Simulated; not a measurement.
Lv I, 116 electrons, occupied as [Rn] 5f14 6d10 7s1 7p5 (a chosen configuration; the ground configuration is not known).

All-electron calculation, scalar-relativistic Kohn-Sham, BLYP, spin-unpolarised, spherical densities, point nucleus. Program: a radial shooting solver on a logarithmic mesh with Libxc functionals.

Energy parts (eV):
| part | energy |
|---|---|
| total | -1412499.64 |
| kinetic | 1997329.43 |
| electron-nucleus | -3882648.77 |
| Hartree | 492867.58 |
| exchange-correlation | -20047.87 |

Orbitals (lengths in bohr, moments of r in powers of bohr; r(max) is where P^2 peaks):
\begin{tabular}{lrrrrrr}
orbital & occ. & eigenvalue (eV) & <r^4> & <1/r> & r(max) & <r> \\ \hline
1s & 2 & -214663.6 & 4.719e-08 & 215.9 & 0.004630 & 0.008997 \\
2s & 2 & -44575.55 & 5.590e-06 & 50.55 & 0.03145 & 0.03798 \\
2p & 6 & -32106.70 & 7.704e-06 & 32.96 & 0.03033 & 0.03967 \\
3s & 2 & -12047.68 & 0.0002029 & 17.60 & 0.09218 & 0.10000 \\
3p & 6 & -8749.108 & 0.0003328 & 12.92 & 0.1030 & 0.1118 \\
3d & 10 & -6984.614 & 0.0002728 & 11.53 & 0.08574 & 0.1037 \\
4s & 2 & -3513.787 & 0.003782 & 7.604 & 0.2051 & 0.2135 \\
4p & 6 & -2452.884 & 0.006672 & 5.901 & 0.2348 & 0.2447 \\
4d & 10 & -1782.910 & 0.008150 & 5.254 & 0.2379 & 0.2531 \\
4f & 14 & -1179.975 & 0.007234 & 4.880 & 0.1998 & 0.2393 \\
5s & 2 & -954.3623 & 0.05316 & 3.600 & 0.4072 & 0.4187 \\
5p & 6 & -599.1126 & 0.1039 & 2.843 & 0.4751 & 0.4929 \\
5d & 10 & -351.5200 & 0.1737 & 2.435 & 0.5213 & 0.5531 \\
5f & 14 & -127.5520 & 0.3607 & 2.019 & 0.5661 & 0.6403 \\
6s & 2 & -196.5604 & 0.8322 & 1.671 & 0.7940 & 0.8347 \\
6p & 6 & -96.2330 & 2.148 & 1.264 & 0.9736 & 1.049 \\
6d & 10 & -28.0516 & 7.729 & 0.9270 & 1.213 & 1.397 \\
7s & 1 & -23.3264 & 24.84 & 0.6763 & 1.712 & 1.916 \\
7p & 5 & -5.7823 & 164.9 & 0.4267 & 2.449 & 2.956 \\
\end{tabular}

The highest occupied level is 7p at -5.782 eV. Summed over all electrons, <r^2> = 99.77 bohr^2, which gives a Langevin (diamagnetic) susceptibility term of -79 x 10^-6 cm^3/mol.

Run time: the calculation behind this took 0.28 s (wall time) on one thread (processor not recorded).
